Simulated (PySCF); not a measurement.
Choosing a molecule for a target property.

All species are isolated and taken at one optimised geometry, non-relativistic unless stated. Electronic properties by PySCF.

Dipoles, sizes and rotational constants follow the conformer. The torsions of the flexible species, by atom-mapped SMILES:
- `[CH2:1]=[C:2]1[CH2:3][CH2:4][C@@:5]1([F:6])[CH2:7][F:8]`: C4–C5–C7–F8 48°
- `[CH:1]#[C:2]/[C:3](=[CH:4]\[O:5][CH3:6])[O:7][CH:8]([F:9])[F:10]`: C3–C4–O5–C6 -2°, C2–C3–O7–C8 -140°, C3–O7–C8–F9 153°
- `[H]/[N:5]=[C:4](/[CH2:3][CH:2]=[CH2:1])[CH:6]=[CH2:7]`: C1–C2–C3–C4 -115°, C2–C3–C4–N5 -110°, C3–C4–C6–C7 161°
- `[CH2:1]=[CH:2]/[CH:3]=[C:4](\[CH3:5])[CH:6]([F:7])[F:8]`: C1–C2–C3–C4 -179°, C3–C4–C6–F7 -107°
- `[CH:1]#[C:2][CH2:3][N:4]([CH3:5])[SiH2:6][PH2:7]`: C2–C3–N4–C5 70°, C3–N4–Si6–P7 -172°, H–P7–Si6–N4 170°, H–P7–Si6–N4 -97°
- `[CH2:1]=[CH:2]/[C:3](=[CH:4]/[CH3:5])[C:6](=[O:7])[F:8]`: C1–C2–C3–C4 158°, C2–C3–C6–O7 151°
- `[CH2:1]=[N:2][SiH:3]([PH2:4])[PH2:5]`: C1–N2–Si3–P4 -12°, H–P4–Si3–N2 -81°, H–P4–Si3–N2 -174°, H–P5–Si3–N2 36°, H–P5–Si3–N2 -57°

The conformers of `F[C@@H]1CC=C[C@@H](F)C1` aren't listed.

Question: Wanted: electronic spatial extent ⟨r²⟩ about the centre of nuclear charge between 890 bohr² and 1000 bohr² (PBE0/def2-SVPD) and smallest rotational constant above 1.2 GHz (GFN2-xTB), at GFN2-xTB geometries. Which candidate meets both?
A. `C=C1CC[C@@]1(F)CF`
B. `C#CCN(C)[SiH2]P`
C. `C#CC#CC(C)=O`
D. `C(O/C(C#C)=C/OC)(F)F`
E. `C=C/C=C(\C)C(F)F`
F. `[H]/N=C(\C=C)CC=C`

Answer: F. Computed values:
```csv
species,electronic spatial extent ⟨r²⟩ about the centre of nuclear charge,smallest rotational constant
C=C1CC[C@@]1(F)CF,875 bohr²,1.736 GHz
[H]/N=C(\C=C)CC=C,906 bohr²,1.358 GHz
C#CC#CC(C)=O,1061 bohr²,1.018 GHz
C=C/C=C(\C)C(F)F,1205 bohr²,0.946 GHz
C#CCN(C)[SiH2]P,1458 bohr²,0.811 GHz
C(O/C(C#C)=C/OC)(F)F,1714 bohr²,0.611 GHz
```

Question: Wanted: lowest singlet excitation between 4.1 eV and 4.5 eV (TDDFT PBE0/def2-SVPD) and dipole moment below 3.7 D (PBE0/def2-SVPD), at GFN2-xTB geometries. Which candidate meets both?
A. `[H]/N=C(\C=C)CC=C`
B. `C=C1CC[C@@]1(F)CF`
C. `C=C/C(=C/C)C(=O)F`
D. `C=C/C=C(\C)C(F)F`
E. `N(=C)[SiH](P)P`
F. `C#C/C(=C\OC)OC(F)F`

Answer: A. Computed values:
```csv
species,lowest singlet excitation,dipole moment
N(=C)[SiH](P)P,3.96 eV,1.29 D
[H]/N=C(\C=C)CC=C,4.29 eV,2.15 D
C=C/C(=C/C)C(=O)F,4.72 eV,3.35 D
C#C/C(=C\OC)OC(F)F,5.05 eV,3.96 D
C=C/C=C(\C)C(F)F,5.59 eV,2.45 D
C=C1CC[C@@]1(F)CF,6.63 eV,0.67 D
```

Question: Wanted: HOMO energy between -7.5 eV and -6.9 eV (PBE0/def2-SVPD) and static isotropic polarisability below 82 au (PBE0/def2-SVPD), at GFN2-xTB geometries. Which candidate meets both?
A. `C=C/C(=C/C)C(=O)F`
B. `C#C/C(=C\OC)OC(F)F`
C. `C(#CC(C)=O)C#C`
D. `C=C1CC[C@@]1(F)CF`
E. `C=N[SiH](P)P`

Answer: A. Computed values:
| species | HOMO energy | static isotropic polarisability |
| --- | --- | --- |
| C(#CC(C)=O)C#C | -7.86 eV | 81.6 au |
| C=C1CC[C@@]1(F)CF | -7.72 eV | 70.7 au |
| C=C/C(=C/C)C(=O)F | -7.23 eV | 79.6 au |
| C=N[SiH](P)P | -6.98 eV | 102.2 au |
| C#C/C(=C\OC)OC(F)F | -6.78 eV | 83.3 au |

Question: Wanted: HOMO–LUMO gap between 5.6 eV and 6.4 eV (PBE0/def2-SVPD) and lowest triplet excitation (Tamm–Dancoff) below 3.7 eV (TDA PBE0/def2-SVPD), at GFN2-xTB geometries. Which candidate meets both?
A. `C#CCN(C)[SiH2]P`
B. `C=C/C(=C/C)C(=O)F`
C. `C=C1CC[C@@]1(F)CF`
D. `F[C@@H]1CC=C[C@@H](F)C1`
E. `C#C/C(=C\OC)OC(F)F`

Answer: E. Computed values:
| species | HOMO–LUMO gap | lowest triplet excitation (Tamm–Dancoff) |
| --- | --- | --- |
| C=C/C(=C/C)C(=O)F | 5.38 eV | 3.00 eV |
| C#C/C(=C\OC)OC(F)F | 5.83 eV | 3.30 eV |
| C#CCN(C)[SiH2]P | 6.89 eV | 5.30 eV |
| C=C1CC[C@@]1(F)CF | 7.20 eV | 4.12 eV |
| F[C@@H]1CC=C[C@@H](F)C1 | 7.59 eV | 4.35 eV |

Time and hardware: 9 timed runs behind this (TDDFT PBE0/def2-SVPD; inputs of 11 to 17 atoms) needed 16 to 60 s of wall time each (median 37 s), on one thread of various Arm Neoverse and Intel Xeon processors. The hosts were shared with other jobs, which can slow a run.
